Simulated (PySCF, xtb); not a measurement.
C5H7F, SMILES C#CC[C@@H](C)F.

GFN2-xTB run with xtb 6.7.1 at its own geometry gives an orbital gap of 6.91 eV and a dipole moment of 2.46 D.

Coordinates come from a PBE0-D3(BJ)/def2-SVP optimisation. The structure was generated by enumeration; whether it is a known compound was not checked. Other conformers were not sampled.

Question: What does PBE/def2-TZVP run with PySCF give? (An estimate is asked for; the answer gives what the named calculation found.)

Answer: gap 6.29 eV (levels -6.56 and -0.27 eV), dipole 1.81 D.
